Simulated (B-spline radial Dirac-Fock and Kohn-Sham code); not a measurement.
Method: ΔSCF Dirac-Fock with Breit, self-energy and vacuum polarisation, finite nucleus, configuration average. Computed with a B-spline atomic structure program. Free atoms and ions in their tabulated ground configurations, energies from the vacuum level.

Q: Order these levels by binding energy, lowest first.
A. Rh²⁺ 1s
B. Se⁺ 1s
C. Cd⁷⁺ 1s
D. Th⁺ 2s
E. Hg²⁺ 2p3/2
F. Ac²⁺ 2p1/2

A: E (12310.9 eV), B (12676.7 eV), F (19104.7 eV), D (20494.8 eV), A (23251.8 eV), C (26848.0 eV).
